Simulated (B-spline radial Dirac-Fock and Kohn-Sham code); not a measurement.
# Electron momentum distribution of Am⁷²⁺: Compton profiles

System: americium as Am⁷²⁺ in the configuration 1s2 2s2 2p6 3s2 3p6 3d5.

These are calculated numbers from a radial finite-basis atomic code; the model is the impulse approximation on relativistic Hartree-Fock (Dirac-Fock) wave functions, averaged over the configuration. pz is in atomic units of momentum; subshell profiles are per electron, for a selection of subshells; open shells are spread over both j values by their weights.

```tsv
pz	J total	J 2p3/2	J 3s1/2	J 3p1/2	J 3d5/2
0	0.5596	0.0145	0.0523	0.0307	0.0225
0.95	0.5582	0.0145	0.0517	0.0307	0.0225
1.4	0.5565	0.0145	0.0509	0.0306	0.0225
2	0.5533	0.0145	0.0496	0.0306	0.0225
2.9	0.5464	0.0145	0.0467	0.0306	0.0225
4.2	0.5319	0.0145	0.0412	0.0303	0.0225
6.1	0.5014	0.0145	0.0317	0.0293	0.0224
8.9	0.4402	0.0143	0.0185	0.0259	0.0220
13	0.3364	0.0138	0.00734	0.0177	0.0197
19	0.2116	0.0122	0.00444	0.00671	0.0132
27	0.1200	0.00899	0.00360	0.00165	0.00552
40	0.05463	0.00430	0.000846	0.00122	0.000995
58	0.02181	0.00128	0.000150	0.000680	0.000102
84	0.008117	0.000235	0.000128	0.000193	6.59e-06
120	0.002947	3.30e-05	6.44e-05	4.19e-05	< 1e-6
```

J(0) = 0.5596. The 3p3/2 subshell gives the largest part, 24 %.

Mean momentum ⟨p⟩ by subshell (a.u.): 1s1/2 119, 2s1/2 42.4, 2p1/2 54.7, 2p3/2 43.2, 3s1/2 22.0, 3p1/2 26.0, 3p3/2 22.7, 3d3/2 27.0, 3d5/2 26.0.
